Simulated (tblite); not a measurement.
C2H13BOSi3.
SMILES with atom numbers: `[CH3:1][BH:2][CH2:3][O:4][SiH:5]([SiH3:6])[SiH3:7]` (hydrogens: H8, H9, H10 on C1; H11 on B2; H12, H13 on C3; H14 on Si5; H15, H16, H17 on Si6; H18, H19, H20 on Si7)

Computed with GFN2-xTB (tblite), gas phase: L-BFGS steps from a force-field or distance-geometry start until the largest atomic force falls under 0.01 eV/Å.

Step 32: E = -582.3843 eV
```
atom  x, y, z in Å  |  force x, y, z in eV/Å
C1      3.1173   -0.5892   -1.4657   -0.063  -0.038  -0.056
B2      2.6012    0.5894   -0.5722    0.116  -0.086   0.148
C3      1.3198    0.4880    0.3549   -0.121  -0.075   0.060
O4      0.2483   -0.3272   -0.0930   -0.017   0.102   0.068
Si5    -1.2855   -0.3278    0.4726    0.154  -0.083   0.057
Si6    -2.1756    1.7899    0.7473   -0.014   0.071   0.030
Si7    -2.4153   -1.7439   -0.9321   -0.061  -0.025   0.039
H8      3.9807   -0.3443   -2.0810   -0.032   0.037   0.047
H9      3.4069   -1.4241   -0.8230   -0.035   0.060  -0.009
H10     2.3470   -0.9878   -2.1201   -0.107  -0.040  -0.013
H11     3.2492    1.5524   -0.4244    0.035   0.063  -0.002
H12     1.6875    0.0616    1.3086   -0.026   0.072  -0.087
H13     0.9224    1.4779    0.6269   -0.001  -0.084  -0.083
H14    -1.3090   -0.9040    1.8515    0.127   0.002  -0.052
H15    -2.5012    2.4818   -0.5022    0.038   0.030  -0.070
H16    -1.3535    2.7441    1.5090   -0.009   0.009  -0.005
H17    -3.4439    1.6845    1.4701   -0.036   0.028   0.048
H18    -3.6950   -1.9589   -0.2591   -0.116  -0.045   0.080
H19    -2.8039   -1.1661   -2.2153    0.077   0.038  -0.146
H20    -1.9026   -3.0857   -1.1961    0.093  -0.036  -0.055
```

Step 33: E = -582.3897 eV
```
atom  x, y, z in Å  |  force x, y, z in eV/Å
C1      3.1052   -0.5903   -1.4661   -0.054  -0.051  -0.071
B2      2.5978    0.5869   -0.5692    0.105  -0.128   0.181
C3      1.3169    0.4905    0.3553   -0.075  -0.016  -0.021
O4      0.2510   -0.3274   -0.0855   -0.049  -0.005  -0.015
Si5    -1.2763   -0.3342    0.4857   -0.013  -0.009  -0.091
Si6    -2.1727    1.7833    0.7452   -0.039   0.135   0.040
Si7    -2.4090   -1.7388   -0.9286   -0.093  -0.063   0.004
H8      3.9633   -0.3376   -2.0834    0.004   0.010   0.009
H9      3.3983   -1.4300   -0.8324   -0.008   0.073   0.027
H10     2.3332   -0.9917   -2.1154   -0.132  -0.016  -0.045
H11     3.2502    1.5429   -0.4100    0.070   0.095  -0.016
H12     1.6769    0.0772    1.3121    0.037   0.048   0.033
H13     0.9190    1.4825    0.6063   -0.029  -0.001  -0.026
H14    -1.3049   -0.9070    1.8537    0.139  -0.055   0.094
H15    -2.4977    2.4859   -0.5026    0.058  -0.016  -0.024
H16    -1.3372    2.7330    1.5039   -0.057  -0.014  -0.017
H17    -3.4472    1.6843    1.4651    0.029   0.035   0.027
H18    -3.6994   -1.9627   -0.2728   -0.053  -0.039   0.070
H19    -2.7941   -1.1590   -2.2150    0.102   0.019  -0.102
H20    -1.8783   -3.0767   -1.1897    0.057  -0.002  -0.054
```

Step 34: E = -582.3947 eV
```
atom  x, y, z in Å  |  force x, y, z in eV/Å
C1      3.0866   -0.5936   -1.4761   -0.046  -0.022  -0.047
B2      2.5982    0.5808   -0.5640    0.087  -0.099   0.161
C3      1.3156    0.4995    0.3590   -0.051  -0.048   0.071
O4      0.2571   -0.3461   -0.0545    0.047   0.093   0.035
Si5    -1.2758   -0.3420    0.4984   -0.117   0.012  -0.128
Si6    -2.1672    1.7834    0.7478   -0.042   0.130   0.031
Si7    -2.3970   -1.7436   -0.9339   -0.106  -0.074  -0.017
H8      3.9397   -0.3361   -2.0984   -0.006  -0.013  -0.011
H9      3.3875   -1.4334   -0.8467    0.005   0.058   0.035
H10     2.3078   -0.9967   -2.1171   -0.113   0.017  -0.032
H11     3.2641    1.5294   -0.3950    0.035   0.030  -0.025
H12     1.6863    0.1216    1.3323   -0.047   0.099  -0.094
H13     0.9113    1.5001    0.5757   -0.026  -0.103  -0.026
H14    -1.3446   -0.9080    1.8679    0.170  -0.060   0.092
H15    -2.4863    2.4945   -0.4994    0.065  -0.046   0.010
H16    -1.3241    2.7269    1.5082   -0.069  -0.023  -0.025
H17    -3.4436    1.6938    1.4704    0.065   0.035   0.002
H18    -3.6952   -1.9773   -0.2900   -0.001  -0.028   0.039
H19    -2.7699   -1.1628   -2.2279    0.114   0.001  -0.033
H20    -1.8557   -3.0796   -1.1999    0.035   0.042  -0.037
```

**Question.** Estimate the geometry and energy of step 35. (The exact step hangs on the optimiser's Hessian estimate; all steps are aligned on step 34, rigid shifts and turns removed.)

**Answer.** E = -582.4003 eV, largest force 0.223 eV/Å
```
atom  x, y, z in Å  |  force x, y, z in eV/Å
C1      3.0788   -0.5950   -1.4803   -0.033   0.007  -0.011
B2      2.6022    0.5759   -0.5568    0.031  -0.050   0.093
C3      1.3144    0.5009    0.3606    0.028  -0.028   0.037
O4      0.2594   -0.3495   -0.0444    0.037   0.053   0.004
Si5    -1.2751   -0.3453    0.5014   -0.184   0.045  -0.117
Si6    -2.1666    1.7859    0.7494   -0.031   0.062   0.005
Si7    -2.3968   -1.7465   -0.9351   -0.083  -0.058  -0.045
H8      3.9317   -0.3346   -2.1014   -0.017  -0.026  -0.036
H9      3.3835   -1.4321   -0.8504    0.012   0.018   0.036
H10     2.2968   -0.9988   -2.1182   -0.084   0.041  -0.011
H11     3.2690    1.5267   -0.3911    0.019  -0.024  -0.013
H12     1.6883    0.1368    1.3359   -0.053   0.072  -0.034
H13     0.9092    1.5019    0.5647   -0.040  -0.056  -0.010
H14    -1.3505   -0.9093    1.8723    0.172  -0.057   0.080
H15    -2.4811    2.4972   -0.4994    0.061  -0.051   0.019
H16    -1.3224    2.7261    1.5089   -0.051  -0.003  -0.008
H17    -3.4424    1.6983    1.4733    0.065   0.036  -0.005
H18    -3.6964   -1.9831   -0.2926    0.021  -0.024   0.017
H19    -2.7593   -1.1643   -2.2349    0.111  -0.017   0.022
H20    -1.8479   -3.0802   -1.2054    0.017   0.061  -0.024
```

The energy changes by -0.0056 eV. The first-order estimate −F·Δx gives -0.0071 eV and the mean of the old and new forces, exact on a quadratic surface, -0.0056 eV. The step makes an angle of 69° with the force vector and moves no atom by more than 0.016 Å.

The cost below is that of the whole relaxation. Time: 1.8 s of wall time. Hardware: one thread of an Arm Neoverse N1 (shared host).
